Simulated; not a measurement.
One change: `CC[N](C)[Hf]([OH])([OH])[N](C)CC` becomes `CC[N](C)[Hf]([OH])([OH])[F]`.

PBE0-D4/def2-TZVP geometries, multiplicity 1. Each molecule was computed in one conformer, which needn't be the lowest.

Elements past krypton have def2 core potentials.

```json
{"property": "HOMO energy (ωB97M-V/def2-TZVPP) / eV", "`CC[N](C)[Hf]([OH])([OH])[N](C)CC`": "-8.06"}
{"property": "HOMO–LUMO gap (PBE0/def2-TZVPP) / eV", "`CC[N](C)[Hf]([OH])([OH])[N](C)CC`": "5.97"}
{"property": "HOMO energy (PBE/def2-TZVPP) / eV", "`CC[N](C)[Hf]([OH])([OH])[N](C)CC`": "-4.56"}
{"property": "HOMO–LUMO gap (B3LYP/def2-TZVPP) / eV", "`CC[N](C)[Hf]([OH])([OH])[N](C)CC`": "5.49"}
{"property": "HOMO energy (B3LYP/def2-TZVPP) / eV", "`CC[N](C)[Hf]([OH])([OH])[N](C)CC`": "-5.60"}
{"property": "HOMO energy (PBE0/def2-TZVPP) / eV", "`CC[N](C)[Hf]([OH])([OH])[N](C)CC`": "-5.79"}
```

(1) What does the change do to each property? (An estimate is asked.)

Results:

(1) Computed: 
```json
{"property": "HOMO energy (ωB97M-V/def2-TZVPP) / eV", "`CC[N](C)[Hf]([OH])([OH])[F]`": "-8.63", "shift": "-0.57"}
{"property": "HOMO–LUMO gap (PBE0/def2-TZVPP) / eV", "`CC[N](C)[Hf]([OH])([OH])[F]`": "6.34", "shift": "0.37"}
{"property": "HOMO energy (PBE/def2-TZVPP) / eV", "`CC[N](C)[Hf]([OH])([OH])[F]`": "-5.10", "shift": "-0.54"}
{"property": "HOMO–LUMO gap (B3LYP/def2-TZVPP) / eV", "`CC[N](C)[Hf]([OH])([OH])[F]`": "5.83", "shift": "0.34"}
{"property": "HOMO energy (B3LYP/def2-TZVPP) / eV", "`CC[N](C)[Hf]([OH])([OH])[F]`": "-6.17", "shift": "-0.57"}
{"property": "HOMO energy (PBE0/def2-TZVPP) / eV", "`CC[N](C)[Hf]([OH])([OH])[F]`": "-6.37", "shift": "-0.58"}
```

With PBE0 the HOMO falls by 0.58 eV and the LUMO falls by 0.21 eV, so the gap widens by about 0.37 eV. PBE moves the HOMO by -0.54 eV and ωB97M-V by -0.57 eV.

B3LYP here is the variant with VWN-RPA as its local correlation; programs differ in this.

Positive LUMOs are unbound, so they and the gaps depend on the basis.

Wall-clock times of runs on species here (18 to 29 atoms): PBE0-D4/def2-TZVPP single point (2 runs), 2.6 to 4.8 s each; B97M-V/def2-TZVPP single point (2 runs), 3.8 to 6.5 s each; wB97M-V/def2-TZVPP single point (2 runs), 4.8 to 6 s each; PBE0-D4/def2-TZVP relaxation (2 runs), 52 to 71 s each. They ran on one NVIDIA H100 GPU, with 4 to 11 threads of AMD EPYC 7R13 (where recorded). Some hosts and some GPUs were shared, so the times are rough. The program was a development build.
